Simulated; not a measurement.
`O/C=N/CF` + `[NH2][AlH2]` → `FC[NH][AlH2]` + `N=CO`  (substitution at a C–N bond)

Computed with an electronic-structure code on PBE0-D4/def2-TZVP structures; ΔE is electronic, products minus reactants. CCSD(T)/CBS is the MP2 limit (def2-TZVPP, def2-QZVPP) plus CCSD(T) − MP2 in def2-TZVPP, frozen cores. This one scheme is used for every species. DFT in def2-TZVPP. One conformer a species, not always the lowest.

`O/C=N/CF`:

```xyz
9

O     1.970   -0.951   -0.568
C     0.995   -0.153   -0.122
N    -0.219   -0.463   -0.223
C    -1.228    0.398    0.256
F    -0.754    1.573    0.827
H     1.547   -1.735   -0.944
H     1.389    0.760    0.319
H    -1.886    0.687   -0.569
H    -1.813   -0.116    1.025
```

`[NH2][AlH2]`:

Cartesian coordinates in Å:
```
N -0.021 -0.612 0.710
Al 0.019 0.541 -0.627
H 0.281 -1.572 0.653
H -0.349 -0.406 1.640
H 0.569 0.037 -2.024
H -0.499 2.012 -0.351
```

`FC[NH][AlH2]`:

Cartesian coordinates in Å:
```
F 1.980 0.809 0.317
C 1.197 -0.268 -0.113
N -0.068 -0.274 0.505
Al -1.577 0.390 -0.173
H 1.781 -1.165 0.117
H 1.093 -0.159 -1.196
H -0.029 -0.598 1.460
H -2.856 0.381 0.755
H -1.520 0.884 -1.673
```

`N=CO`:

Cartesian coordinates in Å:
```
N -0.836 0.272 0.550
C 0.301 0.024 0.071
O 0.459 -0.527 -1.135
H -0.765 0.688 1.473
H 1.271 0.210 0.536
H -0.429 -0.667 -1.495
```

```
             level  ΔE (kcal/mol)  difference from CCSD(T)/CBS
       LDA (SPW92)            2.0                          1.2
            PBE-D4            1.0                          0.2
            B97M-V            1.3                          0.5
        r2SCANh-D4            1.4                          0.6
          BHLYP-D4            1.0                          0.2
      CAM-B3LYP-D4            1.2                          0.4
            B2PLYP            0.9                          0.1
          PBE-QIDH            1.0                          0.2
RPA@PBE/def2-TZVPP            0.1                         -0.7
       HF/def2-SVP            0.8                          0.0
  CCSD(T)/def2-SVP            0.8                          0.0
     HF/def2-TZVPP            1.0                          0.2
SCS-MP2/def2-TZVPP            0.7                         -0.1
   CCSD/def2-TZVPP            0.6                         -0.2
    MP2/def2-QZVPP            0.8                          0.0
    CCSD/CBS(def2)            0.8                          0.0
       CCSD(T)/CBS            0.8                            0
```

**Question.** What do rigid-rotor, harmonic-oscillator terms from PBE0-D4/def2-TZVP frequencies (298.15 K, 1 bar) make of the CCSD(T)/CBS value? (An estimate is asked.)

**Answer.** The program gave: ΔZPE = +0.7 kcal/mol, ΔH = +1.4 kcal/mol, ΔS = 10 J/(mol·K), ΔG = +0.7 kcal/mol.

Largest T1 diagnostic among the species: 0.014.

Leaving LDA and LC-ωPBE aside and taking each functional with its dispersion term where it has one, the values, not all of them listed here, spread over 0.8 kcal/mol, from revPBE-D4 to r2SCAN-D4. LDA lies +1.0 kcal/mol from PBE without D4.

CCSD(T)/CBS has its own doubt, a few kJ/mol and more with outer-core shells, so smaller differences from it don't rank the levels.

Wall-clock times of runs on species here (6 to 9 atoms): CCSD(T)/def2-SVP single point (4 runs), 0.55 to 5.5 s each; PBE-D4/def2-TZVPP single point (4 runs), 0.9 to 2.9 s each; BHLYP-D4/def2-TZVPP single point (4 runs), 0.9 to 3.2 s each; r2SCANh-D4/def2-TZVPP single point (4 runs), 1.6 to 5.5 s each; MP2/def2-QZVPP single point (2 runs), 16 to 23 s each; CCSD(T)/def2-QZVPP single point (2 runs), 77 s to 9.2 min each. They ran on 2 threads of Arm Neoverse V1 or Arm Neoverse V2 (where recorded). Some hosts were shared, so the times are rough. The program was a development build.
